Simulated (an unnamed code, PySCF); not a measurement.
Ga(F)(OH)2(OH2) (FGaH₄O₃), SMILES O.[OH][Ga]([OH])[F] (of its parts, which are bonded in the computed structure), neutral, multiplicity 1. Atoms are numbered in the order given.

```xyz
9

Ga     0.1475    -0.1176    -0.1250
F      1.2340     1.2090     0.3349
O      0.6489    -1.7859     0.2433
H      1.4127    -1.8396     0.8276
O     -1.0315     0.2149    -1.4381
H     -1.1075    -0.4689    -2.1106
O     -1.2633     0.6579     1.2090
H     -1.9558     0.8757     0.5603
H     -0.8603     1.5019     1.4703
```

Geometry optimised at ωB97X-D3(BJ)/def2-SVP. The structure was generated by enumeration; whether it is a known compound was not checked. One conformer was computed; it need not be the lowest.

Vertical ionisation energy (IE) and electron affinity (EA) in eV. Rows of orbital energies are one-electron estimates. Where ΔSCF, EOM or ADC give a negative EA the extra electron is unbound and the value depends on the basis.

| level | IE | EA |
|---|---|---|
| −ε(HOMO), −ε(LUMO), PBE0/def2-TZVP (PySCF) | ? | ? |
| −ε(HOMO), −ε(LUMO), PBE/def2-TZVP (PySCF) | 6.90 | 1.46 |
| ΔSCF, PBE0/def2-SVPD (unnamed code), final states of multiplicity 2 and 2 | 11.15 | -0.33 |
| ΔSCF, PBE/def2-SVPD (unnamed code), final states of multiplicity 2 and 2 | 10.58 | -0.10 |

Question: What belongs in the gaps? (Estimate from the structure and the level; the computed values follow.)

Answer: 
- −ε(HOMO), −ε(LUMO), PBE0/def2-TZVP (PySCF), IE: 8.66
- −ε(HOMO), −ε(LUMO), PBE0/def2-TZVP (PySCF), EA: 0.51

Question: What vertical singlet–triplet gap does ΔSCF give with PBE0/def2-SVPD (unnamed code) and with PBE/def2-SVPD (unnamed code)? (The exact figures need the calculation; the answer reports its results.)

Answer: 6.38 and 5.64 eV (triplet above singlet where positive).
